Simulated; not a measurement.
Reaction (formal exchange of groups at a Ga–C bond): `B[CH](Cl)[GaH2]` + `C1[CH2][GeH2][CH2]1` → `[GaH2][CH]1C[CH2][GeH2]1` + `BCCl`

Calculated with an electronic-structure code (gas phase, PBE0-D4/def2-TZVP geometries, no zero-point term in ΔE). CCSD(T)/CBS is the MP2 limit (def2-TZVPP, def2-QZVPP) plus CCSD(T) − MP2 in def2-TZVPP, frozen cores. Functionals use def2-TZVPP. B3LYP here is the variant with VWN-RPA as its local correlation; programs differ in this. For Ga, Ge outer-core shells are correlated without core-valence functions, which leaves a few kJ/mol of doubt a bond. Scalar relativity is left out up to krypton. Close contacts that the SMILES don't draw, and that count in the energies: Ga···Cl 2.52 Å in `B[CH](Cl)[GaH2]`.

`B[CH](Cl)[GaH2]`:

Cartesian coordinates in Å:
```
B 1.109 -0.669 -0.539
C 0.007 -0.764 0.447
Cl 0.099 0.117 2.033
Ga -0.934 0.996 -0.088
H 0.977 -1.305 -1.547
H 2.031 0.075 -0.393
H -0.733 -1.550 0.536
H -2.476 0.890 0.094
H -0.081 2.210 -0.543
```

`C1[CH2][GeH2][CH2]1`:

Z-matrix (Å, degrees):
```
C
Ge 1 2.464
C 1 1.547 2 53.3
C 1 1.547 2 53.3 3 152.5
H 1 1.094 2 104.2 3 -103.7
H 1 1.094 2 148.9 3 76.3
H 2 1.542 1 139.9 3 -76.3
H 2 1.541 1 110.8 3 103.8
H 3 1.092 1 111.9 2 110.7
H 3 1.089 1 116.3 2 -123.5
H 4 1.092 1 111.9 2 -110.7
H 4 1.089 1 116.3 2 123.5
```

`[GaH2][CH]1C[CH2][GeH2]1`:

Cartesian coordinates in Å:
```
Ga -1.717 0.059 -1.382
C -0.813 -0.386 0.291
C 0.536 -1.152 0.223
C 1.577 -0.013 0.135
Ge 0.227 1.208 0.888
H -3.209 0.553 -1.362
H -0.920 -0.006 -2.739
H -1.530 -0.758 1.025
H 0.612 -1.874 -0.597
H 0.687 -1.714 1.150
H 1.786 0.269 -0.899
H 2.520 -0.182 0.651
H 0.258 1.424 2.414
H -0.013 2.573 0.203
```

`BCCl`:

```xyz
7

B    -0.048    0.932    0.084
C     0.089   -0.610    0.022
Cl   -0.786   -1.445   -1.288
H     0.541    1.491    0.964
H    -0.702    1.556   -0.694
H    -0.242   -1.044    0.973
H     1.148   -0.880   -0.060
```

```tsv
level	ΔE (kcal/mol)	difference from CCSD(T)/CBS
PBE-D4	12.1	3.0
r2SCAN-D4	12.0	2.9
B3LYP-D4	9.0	-0.1
B2PLYP	9.4	0.3
PBE	12.4	3.3
r2SCAN	12.1	3.0
PBE0	10.7	1.6
B3LYP	9.4	0.3
HF/def2-TZVPP	3.3	-5.8
MP2/def2-TZVPP	9.6	0.5
SCS-MP2/def2-TZVPP	8.3	-0.8
CCSD/def2-TZVPP	8.2	-0.9
CCSD(T)/def2-TZVPP	9.5	0.4
MP2/def2-QZVPP	9.3	0.2
SCS-MP2/def2-QZVPP	8.0	-1.1
HF/CBS(def2)	3.2	-5.9
CCSD(T)/CBS	9.1	0
```

Largest T1 diagnostic among the species: 0.013.

From PBE to PBE0 (25 % exact exchange), in def2-TZVPP and without D4, ΔE moves by −1.7 kcal/mol. In def2-TZVPP, CCSD(T) changes the Hartree–Fock value by +6.2 kcal/mol (the triples alone add +1.3 kcal/mol) and MP2 changes it by +6.2 kcal/mol.

CCSD(T)/CBS has its own doubt, a few kJ/mol and more with outer-core shells, so smaller differences from it don't rank the levels.

Wall times of runs on species here (7 to 14 atoms): PBE-D4/def2-TZVPP single point (4 runs), 1.6 to 12 s each on 2 to 4 threads, plus one NVIDIA H100 GPU for one of the runs; r2SCAN-D4/def2-TZVPP single point (4 runs), 3 to 13 s each on 2 to 4 threads, plus one NVIDIA H100 GPU for one of the runs; PBE0-D4/def2-TZVP relaxation (4 runs), 13 s to 2.3 min each on 2 to 4 threads, plus one NVIDIA H100 GPU for one of the runs; PBE0-D4/def2-TZVP vibrational analysis (3 runs), 53 s to 4.1 min each on 2 to 4 threads, plus one NVIDIA H100 GPU for one of the runs. They ran on AMD EPYC 7R13 or Arm Neoverse V1 (where recorded). Some hosts and some GPUs were shared, so the times are rough. The program was a development build.
